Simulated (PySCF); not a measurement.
Someone meant to run HF/3-21G (PySCF) on H8Ge3, charge +1, doublet, geometry from GFN2-xTB (a state made from the parent by changing its charge; the spin is typed, not shown lowest).

Here is a job for PySCF.
```python
from pyscf import gto, scf

mol = gto.Mole()
mol.atom = '''
    Ge    1.785287    0.890571   -0.009609
    Ge    0.205232   -1.065078   -0.098941
    Ge   -1.986377    0.153011    0.106553
    H     3.141429    0.250813   -0.127214
    H     1.459561    1.790255   -1.168404
    H     1.576405    1.582741    1.307814
    H     0.438536   -2.083963    1.006909
    H     0.326116   -1.884307   -1.375543
    H    -2.092507    1.095638   -1.059005
    H    -1.975663    0.888124    1.417213
    H    -3.006428   -0.951417    0.062132
'''
mol.basis = '3-21g'
mol.charge = 2
mol.spin = 1
mol.verbose = 4
mol.build()

mf = scf.UHF(mol)
mf.kernel()
```

It wrote (shortened):

```
Traceback (most recent call last):
  File "input.py", line 21, in <module>
  File "site-packages/pyscf/gto/mole.py", line 2604, in build
  File "site-packages/pyscf/gto/mole.py", line 2392, in nelec
RuntimeError: Electron number 102 and spin 1 are not consistent
Note mol.spin = 2S = Nalpha - Nbeta, not 2S+1
```

Question: Why isn't this the intended calculation, and what should change?

Answer: The charge was typed as 2. The program stops before any SCF cycle: `RuntimeError: Electron number 102 and spin 1 are not consistent`. Mend: charge=1.
```diff
 mol.basis = '3-21g'
-mol.charge = 2
+mol.charge = 1
 mol.spin = 1
```
The mended run converges to -6200.29380 Eh.
